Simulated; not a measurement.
Reactions of `N[SiH2]O[SiH](N)Cl`.

Isolated molecules relaxed with PBE0-D4/def2-TZVP; ΔE leaves out vibrations. CCSD(T)/CBS adds triple-zeta CCSD(T) − MP2 to the extrapolated MP2 energy (def2 sets, frozen cores). This one scheme is used for every species. Functionals use def2-TZVPP. Each species was taken in one conformer, which may not be the lowest. Close contacts that the SMILES don't draw, and that count in the energies: Cl···B 2.18 Å in `B[SiH](N)Cl`.

```csv
reaction,MP2/CBS(def2) (kJ/mol),PBE-D4 (kJ/mol)
`N[SiH2]O[SiH](N)Cl` + PH₃ → `N[SiH2]P` + `N[SiH](O)Cl`,111,92
`N[SiH2]O[SiH](N)Cl` + `N[SiH](O)F` → `N[SiH2]O[SiH](N)F` + `N[SiH](O)Cl`,0,0
`N[SiH2]O[SiH](N)Cl` + `B[SiH2]C` → `B[SiH](N)Cl` + `C[SiH2]O[SiH2]N`,17,0
`N[SiH2]O[SiH](N)Cl` + `FC[SiH3]` → `N[SiH2]C(F)[SiH3]` + `N[SiH](O)Cl`,135,118
`N[SiH2]O[SiH](N)Cl` + `O=CO` → `N[SiH2]OC=O` + `N[SiH](O)Cl`,26,29
```

Question: Give the CCSD(T)/CBS values in the same order. (Best estimate.)

Answer: The calculation gave: 111, 0, 22, 133, 27 kJ/mol.

Largest T1 diagnostic: 0.016, for `O=CO`.

Wall-clock times of runs on species here: PBE0-D4/def2-TZVP vibrational analysis (8 runs), 8.5 s to 2.2 min each. They ran on 2 threads of various AMD EPYC and Arm Neoverse processors (where recorded). Some shared hosts; development build.
